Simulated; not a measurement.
Reactions of CH$_{7}$NOSSi, SMILES `NC(O)S[SiH3]`.

Computed with an electronic-structure code on PBE0-D4/def2-TZVP structures; ΔE is electronic, products minus reactants. CBS: MP2 limit from def2 TZ/QZ plus the TZ coupled-cluster correction, frozen cores. This one scheme is used for every species. Functionals use def2-TZVPP. B3LYP here is the variant with VWN-RPA as its local correlation; programs differ in this. For Se outer-core shells are correlated without core-valence functions, which leaves a few kJ/mol of doubt a bond. Scalar relativity is left out up to krypton. Each species was taken in one conformer, which may not be the lowest.

```tsv
reaction	MP2/CBS(def2) (kJ/mol)	ωB97X-V (kJ/mol)	B3LYP-D4 (kJ/mol)	B2PLYP (kJ/mol)
`NC(O)S[SiH3]` + `BF` → `NC(O)BF` + `[SiH3]S`	-21	-29	-29	-32
`NC(O)S[SiH3]` + `B[SeH]` → `B[Se]C(N)O` + `[SiH3]S`	-2	1	-2	-3
`NC(O)S[SiH3]` + H₂ → `OCS[SiH3]` + NH₃	-55	-54	-56	-61
`NC(O)S[SiH3]` + H₂ → `NCS[SiH3]` + H₂O	-66	-57	-58	-64
```

Q: Give the CCSD(T)/CBS values in the same order. (An estimate is asked.)

A: the program gave: -27, -2, -58, -66 kJ/mol.

Largest T1 diagnostic: 0.013, for `B[Se]C(N)O`.

Wall times of runs on species here (2 to 12 atoms): PBE0-D4/def2-TZVPP single point (11 runs), 0.05 to 4.3 s each; PBE0-D4/def2-TZVP vibrational analysis (8 runs), 0.15 s to 3 min each. They ran on 2 to 4 threads of various AMD EPYC, Arm Neoverse and Intel Xeon processors (where recorded). Some hosts were shared, and the program was a development build.
